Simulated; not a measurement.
Reactions of C₂H₁₀N₂Si (`CN[SiH](C)N`).

Calculated with an electronic-structure code (gas phase, PBE0-D4/def2-TZVP geometries, no zero-point term in ΔE). CCSD(T)/CBS is the MP2 limit (def2-TZVPP, def2-QZVPP) plus CCSD(T) − MP2 in def2-TZVPP, frozen cores. This one scheme is used for every species. DFT in def2-TZVPP. B3LYP here is the variant with VWN-RPA as its local correlation; programs differ in this. Triplets are unrestricted, without spin–orbit coupling. Elements past krypton have def2 core potentials. For Br, In outer-core shells are correlated without core-valence functions, which leaves a few kJ/mol of doubt a bond. Scalar relativity is left out up to krypton. One conformer a species, not always the lowest.

| reaction | ωB97X-V (kJ/mol) | B2PLYP (kJ/mol) | MP2/CBS(def2) (kJ/mol) | B3LYP-D4 (kJ/mol) |
| --- | --- | --- | --- | --- |
| `CN[SiH](C)N` → `[CH2]` (triplet) + `C[SiH](N)N` | 409 | 387 | 405 | 393 |
| `CN[SiH](C)N` + HBr → `CBr` + `C[SiH](N)N` | -22 | -27 | -28 | -22 |
| `CN[SiH](C)N` + `C[O][In]([F])[Cl]` → `CN[SiH](N)F` + `C[O][In]([CH3])[Cl]` | -113 | -121 | -126 | -117 |
| `CN[SiH](C)N` → `CN[SiH2]NC` | 84 | 85 | 93 | 84 |
| `CN[SiH](C)N` → `C[SiH](N)CN` | 71 | 75 | 75 | 74 |
| `CN[SiH](C)N` + H₂O → `CN[SiH](C)O` + NH₃ | -50 | -52 | -46 | -49 |
| `CN[SiH](C)N` → CH₃NH₂ + `C[Si]N` | 234 | 216 | 242 | 218 |
| `CN[SiH](C)N` + H₂ → `C[SiH2]N` + CH₃NH₂ | 47 | 43 | 58 | 50 |
| `CN[SiH](C)N` + CH₃OH → `CO[SiH](C)N` + CH₃NH₂ | -47 | -49 | -45 | -47 |
| `CN[SiH](C)N` + H–F → `CN[SiH](C)F` + NH₃ | -101 | -104 | -93 | -100 |

Problem. Give the CCSD(T)/CBS values in the same order. (Best estimate.)

Solution. The calculation gave: 395, -25, -121, 89, 73, -47, 225, 50, -46, -96 kJ/mol.

Largest T1 diagnostic: 0.016, for `C[O][In]([F])[Cl]`.

Wall times of runs on species here (2 to 15 atoms): PBE0-D4/def2-TZVPP single point (21 runs), 0.05 to 4.3 s each on 2 to 4 threads, plus one NVIDIA H100 GPU for one of the runs; PBE0-D4/def2-TZVP vibrational analysis (16 runs), 0.15 s to 3.7 min each on 2 to 4 threads. They ran on various AMD EPYC, Arm Neoverse and Intel Xeon processors (where recorded). Some hosts and some GPUs were shared, so the times are rough. The program was a development build.
